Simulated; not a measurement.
Reactions of CH₄AlBrS, SMILES `[CH3][Al]([SH])[Br]`.

Computed with an electronic-structure code on PBE0-D4/def2-TZVP structures; ΔE is electronic, products minus reactants. CBS: MP2 limit from def2 TZ/QZ plus the TZ coupled-cluster correction, frozen cores. This one scheme is used for every species. Functionals use def2-TZVPP. Elements past krypton have def2 core potentials. For Br, Ga, In, Sn outer-core shells are correlated without core-valence functions, which leaves a few kJ/mol of doubt a bond. Scalar relativity is left out up to krypton. Each species was taken in one conformer, which may not be the lowest.

```json
{"reaction": "`[CH3][Al]([SH])[Br]` + `O=CCOCO` → `O[CH2][Al]([SH])[Br]` + `COCC=O`", "CCSD(T)/CBS(def2) (eV)": "0.83"}
{"reaction": "`[CH3][Al]([SH])[Br]` + `Cl[BH][GaH2]` → `[CH3][Al]([GaH2])[Br]` + `SBCl`", "CCSD(T)/CBS(def2) (eV)": "-0.05"}
{"reaction": "`[CH3][Al]([SH])[Br]` + `CC(C)CCC(C)C` → `C[CH](C)[Al]([CH3])[Br]` + `CC(C)CCS`", "CCSD(T)/CBS(def2) (eV)": "1.57"}
{"reaction": "`[CH3][Al]([SH])[Br]` + `CC#C[SiH2]Cl` → `[SH][Al]([Cl])[Br]` + `CC#C[SiH2]C`", "CCSD(T)/CBS(def2) (eV)": "?"}
{"reaction": "`[CH3][Al]([SH])[Br]` + `[OH][SnH2][OH]` → `[CH3][Al]([OH])[SH]` + `[OH][SnH2][Br]`", "CCSD(T)/CBS(def2) (eV)": "-0.54"}
{"reaction": "`[CH3][Al]([SH])[Br]` + `O=[C](S)[GaH2]` → `[SH][Al]([SH])[Br]` + `C[C](=O)[GaH2]`", "CCSD(T)/CBS(def2) (eV)": "?"}
{"reaction": "`[CH3][Al]([SH])[Br]` + `FC[NH][AlH2]` → `[CH3][AlH][Br]` + `FC[NH][AlH][SH]`", "CCSD(T)/CBS(def2) (eV)": "0.05"}
{"reaction": "`[CH3][Al]([SH])[Br]` + `[CH2]1[CH2][AlH]1` → `[SH][AlH][Br]` + `C[CH]1[CH2][AlH]1`", "CCSD(T)/CBS(def2) (eV)": "?"}
{"reaction": "`[CH3][Al]([SH])[Br]` + `[NH2][In]([F])[Br]` → `[CH3][Al]([F])[SH]` + `[NH2][In]([Br])[Br]`", "CCSD(T)/CBS(def2) (eV)": "-1.02"}
{"reaction": "`[CH3][Al]([SH])[Br]` + `ClC1=C[SiH2]1` → `[CH3][Al]([SH])[Cl]` + `BrC1=C[SiH2]1`", "CCSD(T)/CBS(def2) (eV)": "-0.09"}
```

Problem. Fill in the missing values. (Estimate.)

Solution. The calculation gave: `[CH3][Al]([SH])[Br]` + `CC#C[SiH2]Cl` → `[SH][Al]([Cl])[Br]` + `CC#C[SiH2]C`: -0.59 eV; `[CH3][Al]([SH])[Br]` + `O=[C](S)[GaH2]` → `[SH][Al]([SH])[Br]` + `C[C](=O)[GaH2]`: -0.88 eV; `[CH3][Al]([SH])[Br]` + `[CH2]1[CH2][AlH]1` → `[SH][AlH][Br]` + `C[CH]1[CH2][AlH]1`: +0.55 eV.

Largest T1 diagnostic: 0.017, for `C[C](=O)[GaH2]`.

Wall times of runs on species here (5 to 26 atoms): PBE0-D4/def2-TZVPP single point (31 runs), 1.1 to 10 s each on 2 to 6 threads, plus one NVIDIA H100 GPU for 3 of the runs; PBE0-D4/def2-TZVP relaxation (31 runs), 7 s to 2.1 min each on 2 to 6 threads, plus one NVIDIA H100 GPU for 4 of the runs; CCSD(T)/def2-TZVPP single point (31 runs), 3.1 s to 7.1 min each on 2 to 6 threads, plus one NVIDIA H100 GPU for 6 of the runs; PBE0-D4/def2-TZVP vibrational analysis (25 runs), 26 s to 7.3 min each on 2 to 4 threads, plus one NVIDIA H100 GPU for 2 of the runs. They ran on various AMD EPYC and Arm Neoverse processors (where recorded). Some hosts and some GPUs were shared, so the times are rough. The program was a development build.
